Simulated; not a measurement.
Consider the substitution at a C–N bond: `BNC` + `CS[SiH2]O` → `CO[SiH2]SC` + `BN`.

Calculated with an electronic-structure code (gas phase, PBE0-D4/def2-TZVP geometries, no zero-point term in ΔE). CCSD(T)/CBS adds triple-zeta CCSD(T) − MP2 to the extrapolated MP2 energy (def2 sets, frozen cores). This one scheme is used for every species. Functionals use def2-TZVPP. Each species was taken in one conformer, which may not be the lowest.

(1) Is it downhill or uphill in electronic energy at CCSD(T)/CBS, and by how much? (An estimate is asked.)

(2) What do these levels give: r2SCAN-D4, BLYP, r2SCAN, PBE0, BHLYP, CCSD/def2-SVP? (Estimate.)

Largest T1 diagnostic among the species: 0.012.

Answers

(1) The calculation gave: Uphill: ΔE = +0.25 eV.

(2) The program gave: r2SCAN-D4 0.23, BLYP 0.22, r2SCAN 0.23, PBE0 0.26, BHLYP 0.21, CCSD/def2-SVP 0.20 eV.

The D4 term adds −0.03 eV with B3LYP and −0.02 eV with PBE0; it sums over pairs of atoms, weighted by their polarisabilities, and B3LYP, whose exchange is more repulsive, gets the larger term. Leaving LDA and LC-ωPBE aside and taking each functional with its dispersion term where it has one, the values, not all of them listed here, spread over 0.08 eV, from BHLYP-D4 to PBE-QIDH. In def2-TZVPP, CCSD(T) changes the Hartree–Fock value by +0.06 eV (the triples alone add +0.00 eV) and MP2 changes it by +0.08 eV.

B3LYP here is the variant with VWN-RPA as its local correlation; programs differ in this.

Wall-clock times of runs on species here (6 to 13 atoms): CCSD(T)/def2-SVP single point (4 runs), 0.35 to 10 s each on 2 to 4 threads; PBE0-D4/def2-TZVP vibrational analysis (4 runs), 9 s to 3 min each on 2 to 4 threads, plus one NVIDIA H100 GPU for one of the runs. They ran on various AMD EPYC and Arm Neoverse processors (where recorded). Some hosts and some GPUs were shared, and the program was a development build.
